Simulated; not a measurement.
One composition, many first guesses: C3H8Ge2. Multiplicity 1 throughout.

A. [GeH3][CH2][C]1=[CH][GeH2]1
B. C=[C]([GeH])[GeH2][CH3]
C. [CH][CH2][Ge@H]1[CH2][GeH2]1
D. [CH3][Ge]1=[CH][CH2][GeH2]1
E. [H][Ge@SP3]1=[C]([GeH2][CH3])[CH2]1
F. [GeH3][C]1=C[CH2][GeH2]1
G. [CH3][Ge@@H]1[CH]=[C]1[GeH3]
H. [H][Ge@SP3]1=[GeH][CH]1CC

Pick the start whose final structure lies lowest (PBE0-D3(BJ)/def2-TZVP, restricted).

H (final structure: formed Ge–H, Ge–H (bonds: 2 C–C, 2 C–Ge, 6 C–H, 1 Ge–Ge, 4 Ge–H); C1).

```csv
,first stationary point,final structure,point group,ΔE (kcal/mol)
A,minimum,same bonds,C1,39.1
B,minimum,"same bonds; against E: another conformation, C–Ge–C–Ge torsions 180° against 60°",Cs,21.5
C,minimum,C=[CH][Ge@H]1[CH2][GeH2]1,C1,18.9
D,minimum,same bonds,Cs,14.0
E,minimum,"lost Ge–C (bonds: 1 C–C, 3 C–Ge, 5 C–H, 3 Ge–H)",C1,21.0
F,minimum,same bonds,Cs,17.4
G,minimum,same bonds,C1,32.8
H,minimum,"formed Ge–H, Ge–H (bonds: 2 C–C, 2 C–Ge, 6 C–H, 1 Ge–Ge, 4 Ge–H)",C1,0.0
```

ΔE is the electronic energy of the final structure above the lowest one found. Bonds are judged by distance (1.2 times the sum of covalent radii, 1.32 for bridging hydrogen, 1.5 where pieces are held stiffly; atoms across a flat four-ring of two O, N, S or halogen bridges, and doubly bridged s-block atoms, are not joined). A few starts can't show that the lowest structure is among them. Each isomer stands in the conformation that its start led to.
A, F: The multiplicity was held at 1; other spin states were not compared, and one may lie lower.
